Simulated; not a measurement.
Reaction (formal exchange of groups at the Sn–Si bond): `C=C[SiH2][SnH3]` + `FC[SiH2]F` → `F[SiH2][CH](F)[SnH3]` + `C=C[SiH3]`

Program: an electronic-structure code. Geometries: PBE0-D4/def2-TZVP. ΔE: electronic, gas phase. CBS: MP2 limit from def2 TZ/QZ plus the TZ coupled-cluster correction, frozen cores. Functionals use def2-TZVPP. Elements past krypton have def2 core potentials. For Sn outer-core shells are correlated without core-valence functions, which leaves a few kJ/mol of doubt a bond. Each species was taken in one conformer, which may not be the lowest.

| level | ΔE (kJ/mol) |
| --- | --- |
| PBE-D4 | 60.0 |
| r2SCAN | 56.9 |
| SCS-MP2/def2-TZVPP | 49.0 |
| CCSD(T)/def2-TZVPP | 50.7 |

(1) What does CCSD(T)/CBS give? (Estimate.)

Largest T1 diagnostic among the species: 0.013.

Answers

(1) Computed: +52.3 kJ/mol. The listed levels differ from it by 7.7, 4.6, -3.3, -1.6 kJ/mol.

In def2-TZVPP, CCSD(T) changes the Hartree–Fock value by −5.8 kJ/mol (the triples alone add −1.4 kJ/mol) and MP2 changes it by −4.8 kJ/mol.

CCSD(T)/CBS has its own doubt, a few kJ/mol and more with outer-core shells, so smaller differences from it don't rank the levels.

Wall-clock times of runs on species here (8 to 12 atoms): PBE-D4/def2-TZVPP single point (4 runs), 1.9 to 4.1 s each on 2 to 4 threads; PBE0-D4/def2-TZVP vibrational analysis (2 runs), 65 s to 1.7 min each on 2 threads. They ran on various AMD EPYC, Arm Neoverse and Intel Xeon processors (where recorded). Some hosts were shared, and the program was a development build.
